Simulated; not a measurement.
Reaction (redistribution): `C[CH2][Zn][SH]` + `C[S][AlH2]` → `C[S][Zn][SH]` + `C[CH2][AlH2]`

Program: an electronic-structure code. Geometries: PBE0-D4/def2-TZVP. ΔE: electronic, gas phase. CCSD(T)/CBS adds triple-zeta CCSD(T) − MP2 to the extrapolated MP2 energy (def2 sets, frozen cores). Functionals use def2-TZVPP. Scalar relativity is left out up to krypton. One conformer a species, not always the lowest.

CCSD(T)/CBS gives +20.4 kJ/mol.

Another level gave +26.1 kJ/mol. Which?
A. HF/def2-TZVPP
B. CCSD(T)/def2-TZVPP
C. BHLYP-D4/def2-TZVPP
D. PBE0/def2-TZVPP

B. CCSD(T)/def2-TZVPP 26.1, PBE0 21.7, BHLYP-D4 16.8, HF/def2-TZVPP 7.8 kJ/mol.

Largest T1 diagnostic among the species: 0.014.

From r2SCAN to r2SCAN0 (25 % exact exchange), in def2-TZVPP and without D4, ΔE moves by −3.2 kJ/mol. In def2-TZVPP, CCSD(T) changes the Hartree–Fock value by +18.3 kJ/mol (the triples alone add +2.7 kJ/mol) and MP2 by +20.7 kJ/mol.

Wall-clock times of runs on species here: PBE0-D4/def2-TZVP vibrational analysis (4 runs), 58 s to 7.7 min each. They ran on 2 to 4 threads of AMD EPYC 7R13 (where recorded). Some shared hosts; development build.
